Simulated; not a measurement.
Values are calculated unless marked as measured or tabulated.
Cm2+, 94 electrons, occupied as [Rn] 5f7.5 7s0.5 (fractional occupations, a model configuration). Level of theory: scalar-relativistic Kohn-Sham, r2SCAN, spin-polarised, spherical densities, finite nucleus; open shells are filled with parallel spins first (spin-orbit coupling, left out, can overturn this in heavy ions); meta-GGA in the generalised Kohn-Sham scheme; Fermi nuclear charge, rms radius 5.8153 fm (a radial shooting solver on a logarithmic mesh with Libxc functionals).

Radial electron density D(r) = 4 pi r^2 rho(r):

r (bohr),D(r) (e/bohr),spin D(r)
0.000522,11.87,0.000181
0.0007189,18.17,0.000274
0.0009821,27.05,0.000402
0.001353,39.84,0.000580
0.001848,56.51,0.000796
0.002545,77.88,0.00104
0.003476,101.3,0.00124
0.004787,123.9,0.00128
0.00654,138.2,0.00101
0.009007,139.4,0.000292
0.0123,129.2,-0.000677
0.01695,123.1,-0.00137
0.02315,141.6,-0.00131
0.03188,179.0,-0.00169
0.04355,189.0,-0.00427
0.05998,158.9,0.00389
0.08194,158.9,0.0902
0.1128,185.7,0.423
0.1542,143.1,1.09
0.2123,118.8,1.62
0.29,134.6,0.965
0.3994,77.60,-0.0317
0.55,46.12,1.70
0.7514,39.19,5.36
1.035,21.99,6.19
1.414,12.77,3.74
1.947,5.663,1.28
2.66,1.469,0.439
3.663,0.2884,0.201
5.004,0.05305,0.0503
6.891,0.003510,0.00347

D(r) has 4 maxima, at r = 0.00786, 0.0399, 0.112, 0.272 bohr, and minima at 0.0162, 0.0704, 0.196 bohr, inside which lie 1.83, 10.81, 30.20 electrons.

The run behind this took 0.43 s of wall time on one thread (processor not recorded).
